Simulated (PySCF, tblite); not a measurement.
Isomers of C5H3FN2O, one GFN2-xTB conformer each. Single-point energies are computed at PBE0/pcSseg-1 (PySCF, gas phase, no added dispersion term), electronic only.

Problem. Rank them by PBE0/pcSseg-1 energy, lowest first (kcal/mol).
A. `CC1=NC(C#N)=C(F)O1`
B. `[CH3:1][O:2]/[C:3]([C:4]#[N:5])=[C:6](/[F:7])[C:8]#[N:9]` with C1–O2–C3–C4 0°
C. `[O:1]=[CH:2][c:3]1[cH:4][c:5]([F:6])[cH:7][n:8][n:9]1` with O1–C2–C3–C4 0°
D. `[O:1]=[CH:2][c:3]1[cH:4][cH:5][n:6][n:7][c:8]1[F:9]` with O1–C2–C3–C4 0°

Solution. A (0.0), D (11.0), C (12.3), B (38.9).

As drawn, the lowest has an aromatic ring, which the highest lacks; the highest has a C=C bond outside aromatic rings, which the lowest lacks. Neighbours under 2.5 kcal/mol apart (O=Cc1ccnnc1F and O=Cc1cc(F)cnn1) can change places with a better method, another conformer or zero-point energy. GFN2-xTB itself gives, in the same order: 0.0, 17.8, 18.6, 52.8. Both levels put the same isomer lowest; measured from each level's own lowest isomer, the values differ by up to 13.9 kcal/mol (CO/C(C#N)=C(/F)C#N: 52.8 against 38.9).

Problem. Which frontier levels, dipoles and rotational constants go with these structures?

Solution. 
```csv
SMILES,"HOMO (eV, PBE0/pcSseg-1)",LUMO (eV),dipole (D),"A, B, C (MHz)"
Cc1nc(C#N)c(F)o1,-7.73,-1.18,5.42,"2954, 1326, 920.2"
O=Cc1ccnnc1F,-7.51,-3.17,1.89,"2743, 1574, 1000"
O=Cc1cc(F)cnn1,-7.49,-2.80,2.03,"3133, 1292, 914.6"
CO/C(C#N)=C(/F)C#N,-7.82,-2.80,3.41,"2444, 1328, 865.2"
```

Problem. What happens when harmonic zero-point energies from GFN2-xTB frequencies are added?

Solution. 
```csv
SMILES,ZPE (kcal/mol),electronic (kcal/mol),with ZPE (kcal/mol)
Cc1nc(C#N)c(F)o1,46.9,0.0,0.0
O=Cc1ccnnc1F,46.3,11.0,10.4
O=Cc1cc(F)cnn1,46.2,12.3,11.7
CO/C(C#N)=C(/F)C#N,45.1,38.9,37.1
```

The zero-point energies span 1.8 kcal/mol. The order is unchanged.

Wall time of the runs with 12 atoms in the input: PBE0/pcSseg-1 NMR shielding in PySCF (4 runs), 26 to 51 s each. They ran on one thread of various Arm Neoverse and Intel Xeon processors. The hosts were shared with other jobs.
